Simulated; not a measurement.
Os25+, configuration [Kr] 4d10 4f5 (the NIST ground configuration).

All-electron calculation, Dirac Kohn-Sham, LDA (Slater exchange, Perdew-Wang correlation), spin-unpolarised, spherical densities, finite nucleus; open shells are shared between the two j in proportion to 2j + 1; Fermi nuclear charge, rms radius 5.4126 fm. Program: a radial shooting solver on a logarithmic mesh with Libxc functionals.

Energy parts (hartree):
part                       energy
total                 -16991.5953
kinetic                19308.0150
electron-nucleus      -41078.6938
Hartree                 5078.7110
exchange-correlation    -299.6275

Orbitals (lengths in bohr, moments of r in powers of bohr; r(max) is where P^2 peaks):
orbital     occ.  eigenvalue (hartree)   r(max)
1s1/2          2             -2736.247  0.01104
2s1/2          2             -500.0708  0.06366
2p1/2          2             -480.2420  0.04711
2p3/2          4             -424.0486  0.05417
3s1/2          2             -138.4783   0.1791
3p1/2          2             -129.5870   0.1674
3p3/2          4             -117.2851   0.1818
3d3/2          4             -102.3131   0.1420
3d5/2          6             -99.64857   0.1460
4s1/2          2             -50.04203   0.3983
4p1/2          2             -46.26158   0.3959
4p3/2          4             -43.02291   0.4231
4d3/2          4             -36.77747   0.4127
4d5/2          6             -36.13141   0.4206
4f5/2    2.14286             -28.27435   0.3633
4f7/2    2.85714             -28.11633   0.3664

The highest occupied level is 4f7/2 at -765.08 eV. For comparison, the ionisation energy in NIST's Atomic Spectra Database is 820 eV (theoretical). In exact Kohn-Sham theory the highest level is minus the ionisation energy, but local and semilocal functionals leave it too shallow, through self-interaction and a potential that decays too fast; potentials with the right tail come closer.

Beside tabulated values, note that spin-unpolarised runs miss the spin-polarisation part of the exchange energy of open shells.

Timing: the run behind this took 0.12 s (wall time) on one thread (processor not recorded).
